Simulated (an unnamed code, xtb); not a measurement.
PBE against PBE0 for BH3(HNMe2), multiplicity 1. Each level is taken at its own relaxed geometries (xtb for GFN2-xTB; the unnamed code for the rest; where no basis is named, def2-TZVP; DFT functionals carry a dispersion term only where D3 is named).

The structure compared is the lowest at PBE0 among those that both levels reach and that pass the checks made (modes over 15 cm⁻¹, clear bonding, no singlet with degenerate open orbitals and, where defined, T1 under 0.022 for singlets or 0.03 for open shells and <S²> within 0.1 of the pure value). Its geometry at PBE0:

```xyz
14

B      0.4326     0.0869    -1.4488
H     -0.7044     0.3127    -1.8139
H      1.1887     1.0164    -1.6451
H      0.8636    -0.9705    -1.8617
C     -0.4981    -1.2153     0.5526
N      0.3418    -0.0742     0.1659
C     -0.1072     1.1660     0.8121
H     -0.5311    -1.3315     1.6390
H     -1.5029    -1.0406     0.1691
H     -0.1019    -2.1161     0.0879
H      1.2912    -0.2637     0.4752
H     -0.1403     1.0557     1.8991
H     -1.1015     1.4028     0.4345
H      0.5695     1.9715     0.5341
```
Charge 0, spin multiplicity 1.

```json
[
 {"quantity": "mean B–H bond (Å)", "GFN2-xTB": "1.192", "PBE": "1.220", "PBE0": "1.215", "PBE − PBE0": "+0.006"},
 {"quantity": "mean C–H bond (Å)", "GFN2-xTB": "1.090", "PBE": "1.098", "PBE0": "1.090", "PBE − PBE0": "+0.007"},
 {"quantity": "mean N–B bond (Å)", "GFN2-xTB": "1.645", "PBE": "1.636", "PBE0": "1.625", "PBE − PBE0": "+0.011"},
 {"quantity": "mean N–C bond (Å)", "GFN2-xTB": "1.457", "PBE": "1.483", "PBE0": "1.469", "PBE − PBE0": "+0.014"},
 {"quantity": "mean N–H bond (Å)", "GFN2-xTB": "1.016", "PBE": "1.026", "PBE0": "1.016", "PBE − PBE0": "+0.009"},
 {"quantity": "highest mode (cm⁻¹)", "GFN2-xTB": "3350", "PBE": "3384", "PBE0": "3510", "PBE − PBE0": "-127"},
 {"quantity": "harmonic zero-point energy (kcal/mol)", "GFN2-xTB": "77.79", "PBE": "77.29", "PBE0": "79.70", "PBE − PBE0": "-2.41"}
]
```

The ab initio and DFT runs are restricted. Only some starts were tried; other isomers or loose complexes may lie lower. Modes are matched by rank, not by symmetry. 

PBE0 is itself an approximate functional, so these are differences between two approximations. Differences are taken before rounding.
Bonds are judged by distance (1.2 times the sum of covalent radii, 1.32 for bridging hydrogen, 1.5 where pieces are held stiffly; atoms across a flat four-ring of two O, N, S or halogen bridges, and doubly bridged s-block atoms, are not joined).
